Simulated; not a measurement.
Charge is removed step by step from the 4p (averaged over the sub-levels emptied) level of Ac36+, starting from [Kr] 4d10 4f7. Method: Dirac Kohn-Sham, BLYP, spin-unpolarised, spherical densities, finite nucleus; open shells are shared between the two j in proportion to 2j + 1; Fermi nuclear charge, rms radius 5.6697 fm; computed with a radial shooting solver on a logarithmic mesh with Libxc functionals.

| removed (e) | E - E(0) (eV) | eigenvalue (eV) | E minus straight line (eV) |
|---|---|---|---|
| 0 | 0.000 | -2143.3 | 0.000 |
| 0.1 | 214.65 | -2149.7 | -2.884 |
| 0.2 | 429.94 | -2156.1 | -5.128 |
| 0.3 | 645.87 | -2162.5 | -6.732 |
| 0.4 | 862.44 | -2168.9 | -7.696 |
| 0.5 | 1079.6 | -2175.3 | -8.019 |
| 0.6 | 1297.5 | -2181.7 | -7.700 |
| 0.7 | 1516.0 | -2188.1 | -6.739 |
| 0.8 | 1735.1 | -2194.6 | -5.136 |
| 0.9 | 1954.9 | -2201.0 | -2.890 |
| 1 | 2175.3 | -2207.4 | 0.000 |

Removing the whole electron costs 2175.3 eV by Delta-SCF, against 2143.3 eV from minus the eigenvalue at the starting occupation. Slater's transition state (half an electron removed) gives 2175.3 eV. Integrating minus the eigenvalue over the occupation (Janak's theorem) gives 2175.3 eV. The mean slope of the eigenvalue, de/dn, is 64.2 eV per electron.

Cost: 11 timed runs behind this took 0.12 s of wall time each, on one thread (processor not recorded).
